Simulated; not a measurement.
Reaction (ligand exchange at the In–O bond): `C[O][In]([OH])[SH]` + H–F → `C[O][In]([F])[SH]` + H₂O

Computed with an electronic-structure code on PBE0-D4/def2-TZVP structures; ΔE is electronic, products minus reactants. CCSD(T)/CBS adds triple-zeta CCSD(T) − MP2 to the extrapolated MP2 energy (def2 sets, frozen cores). This one scheme is used for every species. DFT in def2-TZVPP. B3LYP here is the variant with VWN-RPA as its local correlation; programs differ in this. Elements past krypton have def2 core potentials. For In outer-core shells are correlated without core-valence functions, which leaves a few kJ/mol of doubt a bond. One conformer a species, not always the lowest.

```json
{"level": "r2SCAN-D4", "ΔE (kcal/mol)": "-8.7", "difference from CCSD(T)/CBS": "-1.6"}
{"level": "PBE0-D4", "ΔE (kcal/mol)": "-8.0", "difference from CCSD(T)/CBS": "-0.9"}
{"level": "ωB97X-V", "ΔE (kcal/mol)": "-8.8", "difference from CCSD(T)/CBS": "-1.7"}
{"level": "ωB97M-V", "ΔE (kcal/mol)": "-8.5", "difference from CCSD(T)/CBS": "-1.4"}
{"level": "B2PLYP", "ΔE (kcal/mol)": "-8.2", "difference from CCSD(T)/CBS": "-1.1"}
{"level": "PBE", "ΔE (kcal/mol)": "-8.5", "difference from CCSD(T)/CBS": "-1.4"}
{"level": "PBE0", "ΔE (kcal/mol)": "-8.4", "difference from CCSD(T)/CBS": "-1.3"}
{"level": "B3LYP", "ΔE (kcal/mol)": "-9.3", "difference from CCSD(T)/CBS": "-2.2"}
{"level": "HF/def2-TZVPP", "ΔE (kcal/mol)": "-10.2", "difference from CCSD(T)/CBS": "-3.1"}
{"level": "SCS-MP2/def2-TZVPP", "ΔE (kcal/mol)": "-6.7", "difference from CCSD(T)/CBS": "0.4"}
{"level": "CCSD/def2-TZVPP", "ΔE (kcal/mol)": "-7.1", "difference from CCSD(T)/CBS": "0.0"}
{"level": "CCSD(T)/def2-TZVPP", "ΔE (kcal/mol)": "-6.7", "difference from CCSD(T)/CBS": "0.4"}
{"level": "HF/def2-QZVPP", "ΔE (kcal/mol)": "-10.6", "difference from CCSD(T)/CBS": "-3.5"}
{"level": "MP2/def2-QZVPP", "ΔE (kcal/mol)": "-6.2", "difference from CCSD(T)/CBS": "0.9"}
{"level": "HF/CBS(def2)", "ΔE (kcal/mol)": "-10.7", "difference from CCSD(T)/CBS": "-3.6"}
{"level": "MP2/CBS(def2)", "ΔE (kcal/mol)": "-6.2", "difference from CCSD(T)/CBS": "0.9"}
{"level": "CCSD(T)/CBS", "ΔE (kcal/mol)": "-7.1", "difference from CCSD(T)/CBS": "0"}
```

Largest T1 diagnostic among the species: 0.016.

In def2-TZVPP, CCSD(T) changes the Hartree–Fock value by +3.5 kcal/mol (the triples alone add +0.4 kcal/mol) and MP2 changes it by +4.4 kcal/mol.

CCSD(T)/CBS has its own doubt, a few kJ/mol and more with outer-core shells, so smaller differences from it don't rank the levels.

Wall times of runs on species here (2 to 10 atoms): B97M-V/def2-TZVPP single point (3 runs), 0.45 to 7 s each on 2 to 4 threads; PBE0-D4/def2-TZVP vibrational analysis (3 runs), 0.8 s to 2 min each on 2 to 4 threads; r2SCAN-D4/def2-TZVPP single point (4 runs), 0.45 to 7 s each on 2 to 4 threads; wB97X-V/def2-TZVPP single point (4 runs), 0.4 to 12 s each on 2 to 4 threads; CCSD(T)/def2-TZVPP single point (4 runs), 0.25 s to 2.1 min each on 2 to 4 threads, plus one NVIDIA H100 GPU for one of the runs; PBE0-D4/def2-TZVP relaxation (4 runs), 0.76 s to 2.2 min each on 2 to 4 threads, plus one NVIDIA H100 GPU for one of the runs. They ran on AMD EPYC 7R13 or Intel Xeon at 2.8 GHz (where recorded). Some hosts and some GPUs were shared with other jobs. The program was a development build.
